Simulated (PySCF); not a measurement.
Isomers of [C6H17P2]+.

All values: PBE0/pcSseg-1 (PySCF) at GFN2-xTB geometries, gas phase, one conformer each.

**Question.** Rank by the highest Hirshfeld charge on any atom, lowest value first.
A. `[CH3:1][C:2]([CH3:3])([CH3:4])[P+:5]([CH3:6])([CH3:7])[PH2:8]` (charge +1) with C2–P5–P8–H -176° and 91°
B. `[CH3:1][CH2:2][CH2:3][CH2:4][P+:5]([CH3:6])([CH3:7])[PH2:8]` (charge +1) with C1–C2–C3–C4 -69°, C2–C3–C4–P5 179°, C3–C4–P5–C6 -79°, C4–P5–P8–H -88° and 179°
C. `[CH3:1][CH2:2][CH2:3][CH2:4][PH2+:5][CH2:6][CH2:7][PH2:8]` (charge +1) with C1–C2–C3–C4 64°, C2–C3–C4–P5 171°, C3–C4–P5–C6 177°, C4–P5–C6–C7 158°, P5–C6–C7–P8 39°
D. `[CH3:1][CH:2]([CH3:3])[P:4]([PH3+:5])[CH:6]([CH3:7])[CH3:8]` (charge +1) with C1–C2–P4–P5 65°, C2–P4–C6–C7 -50°
E. `[CH3:1][CH2:2][CH2:3][CH2:4][P@@H+:5]([CH3:6])[CH2:7][PH2:8]` (charge +1) with C1–C2–C3–C4 175°, C2–C3–C4–P5 56°, C3–C4–P5–C6 52°, C4–P5–C7–P8 64°, P5–C7–P8–H 83° and 176°
F. `[CH3:1][CH2:2][CH2:3][P+:4]([CH3:5])([CH3:6])[CH2:7][PH2:8]` (charge +1) with C1–C2–C3–P4 63°, C2–C3–P4–C5 -87°, C3–P4–C7–P8 54°, P4–C7–P8–H -172° and 95°

**Answer.** D (+0.370 e), A (+0.410 e), B (+0.420 e), C (+0.440 e), E (+0.462 e), F (+0.473 e).

**Question.** Rank by HOMO–LUMO gap, lowest first.
A. `[CH3:1][CH2:2][CH2:3][CH2:4][P@@H+:5]([CH3:6])[CH2:7][PH2:8]` (charge +1) with C1–C2–C3–C4 175°, C2–C3–C4–P5 56°, C3–C4–P5–C6 52°, C4–P5–C7–P8 64°, P5–C7–P8–H 83° and 176°
B. `[CH3:1][CH2:2][CH2:3][P+:4]([CH3:5])([CH3:6])[CH2:7][PH2:8]` (charge +1) with C1–C2–C3–P4 63°, C2–C3–P4–C5 -87°, C3–P4–C7–P8 54°, P4–C7–P8–H -172° and 95°
C. `[CH3:1][CH2:2][CH2:3][CH2:4][PH2+:5][CH2:6][CH2:7][PH2:8]` (charge +1) with C1–C2–C3–C4 64°, C2–C3–C4–P5 171°, C3–C4–P5–C6 177°, C4–P5–C6–C7 158°, P5–C6–C7–P8 39°
D. `[CH3:1][CH2:2][CH2:3][P@H+:4]([CH3:5])[CH2:6][CH2:7][PH2:8]` (charge +1) with C1–C2–C3–P4 174°, C2–C3–P4–C5 59°, C3–P4–C6–C7 -49°, P4–C6–C7–P8 -42°, C6–C7–P8–H -80° and -174°
E. `[CH3:1][CH:2]([CH3:3])[P:4]([PH3+:5])[CH:6]([CH3:7])[CH3:8]` (charge +1) with C1–C2–P4–P5 65°, C2–P4–C6–C7 -50°
F. `[CH3:1][C:2]([CH3:3])([CH3:4])[P+:5]([CH3:6])([CH3:7])[PH2:8]` (charge +1) with C2–P5–P8–H -176° and 91°

**Answer.** E (6.16 eV), C (7.04 eV), D (7.27 eV), A (7.59 eV), B (7.82 eV), F (7.98 eV).

**Question.** Rank by LUMO energy, lowest first.
A. `[CH3:1][CH:2]([CH3:3])[P:4]([PH3+:5])[CH:6]([CH3:7])[CH3:8]` (charge +1) with C1–C2–P4–P5 65°, C2–P4–C6–C7 -50°
B. `[CH3:1][CH2:2][CH2:3][P@+:4]([CH3:5])([PH2:6])[CH2:7][CH3:8]` (charge +1) with C1–C2–C3–P4 -175°, C2–C3–P4–C5 179°, C3–P4–P6–H 163° and 70°, C3–P4–C7–C8 -53°
C. `[CH3:1][CH2:2][CH2:3][P@H+:4]([CH3:5])[CH2:6][CH2:7][PH2:8]` (charge +1) with C1–C2–C3–P4 174°, C2–C3–P4–C5 59°, C3–P4–C6–C7 -49°, P4–C6–C7–P8 -42°, C6–C7–P8–H -80° and -174°
D. `[CH3:1][CH2:2][CH2:3][P+:4]([CH3:5])([CH3:6])[CH2:7][PH2:8]` (charge +1) with C1–C2–C3–P4 63°, C2–C3–P4–C5 -87°, C3–P4–C7–P8 54°, P4–C7–P8–H -172° and 95°

**Answer.** A (-5.62 eV), B (-4.59 eV), C (-4.01 eV), D (-3.74 eV).

All values together:

| SMILES | HOMO (eV) | LUMO (eV) | lowest IAO charge (e) | highest IAO charge (e) | lowest Hirshfeld charge (e) | highest Hirshfeld charge (e) |
| --- | --- | --- | --- | --- | --- | --- |
| CC(C)P([PH3+])C(C)C | -11.78 | -5.62 | -0.423 (C) | +0.466 (P) | -0.113 (C) | +0.370 (P) |
| CCCC[P+](C)(C)P | -12.61 | -4.69 | -0.631 (C) | +0.986 (P) | -0.127 (C) | +0.420 (P) |
| CCC[P@H+](C)CCP | -11.28 | -4.01 | -0.639 (C) | +1.048 (P) | -0.124 (C) | +0.453 (P) |
| CCC[P+](C)(C)CP | -11.56 | -3.74 | -0.646 (C) | +1.202 (P) | -0.133 (C) | +0.473 (P) |
| CCC[P@+](C)(P)CC | -12.53 | -4.59 | -0.631 (C) | +0.969 (P) | -0.128 (C) | +0.413 (P) |
| CCCC[PH2+]CCP | -11.51 | -4.47 | -0.466 (C) | +0.904 (P) | -0.111 (C) | +0.440 (P) |
| CCCC[P@@H+](C)CP | -11.62 | -4.04 | -0.646 (C) | +1.068 (P) | -0.132 (C) | +0.462 (P) |
| CC(C)(C)[P+](C)(C)P | -12.54 | -4.56 | -0.628 (C) | +0.952 (P) | -0.128 (C) | +0.410 (P) |

Conformers: `[CH3:1][CH:2]([CH3:3])[P:4]([PH3+:5])[CH:6]([CH3:7])[CH3:8]` (charge +1) with C1–C2–P4–P5 65°, C2–P4–C6–C7 -50°; `[CH3:1][CH2:2][CH2:3][CH2:4][P+:5]([CH3:6])([CH3:7])[PH2:8]` (charge +1) with C1–C2–C3–C4 -69°, C2–C3–C4–P5 179°, C3–C4–P5–C6 -79°, C4–P5–P8–H -88° and 179°; `[CH3:1][CH2:2][CH2:3][P@H+:4]([CH3:5])[CH2:6][CH2:7][PH2:8]` (charge +1) with C1–C2–C3–P4 174°, C2–C3–P4–C5 59°, C3–P4–C6–C7 -49°, P4–C6–C7–P8 -42°, C6–C7–P8–H -80° and -174°; `[CH3:1][CH2:2][CH2:3][P+:4]([CH3:5])([CH3:6])[CH2:7][PH2:8]` (charge +1) with C1–C2–C3–P4 63°, C2–C3–P4–C5 -87°, C3–P4–C7–P8 54°, P4–C7–P8–H -172° and 95°; `[CH3:1][CH2:2][CH2:3][P@+:4]([CH3:5])([PH2:6])[CH2:7][CH3:8]` (charge +1) with C1–C2–C3–P4 -175°, C2–C3–P4–C5 179°, C3–P4–P6–H 163° and 70°, C3–P4–C7–C8 -53°; `[CH3:1][CH2:2][CH2:3][CH2:4][PH2+:5][CH2:6][CH2:7][PH2:8]` (charge +1) with C1–C2–C3–C4 64°, C2–C3–C4–P5 171°, C3–C4–P5–C6 177°, C4–P5–C6–C7 158°, P5–C6–C7–P8 39°; `[CH3:1][CH2:2][CH2:3][CH2:4][P@@H+:5]([CH3:6])[CH2:7][PH2:8]` (charge +1) with C1–C2–C3–C4 175°, C2–C3–C4–P5 56°, C3–C4–P5–C6 52°, C4–P5–C7–P8 64°, P5–C7–P8–H 83° and 176°; `[CH3:1][C:2]([CH3:3])([CH3:4])[P+:5]([CH3:6])([CH3:7])[PH2:8]` (charge +1) with C2–P5–P8–H -176° and 91°.

Cost: 8 timed runs behind this (PBE0/pcSseg-1 NMR shielding; inputs of 25 atoms) took 38 s to 2.7 min of wall time each (median 53 s), on one thread of various Arm Neoverse and Intel Xeon processors (where recorded). Some hosts were shared with other jobs, which can slow a run.
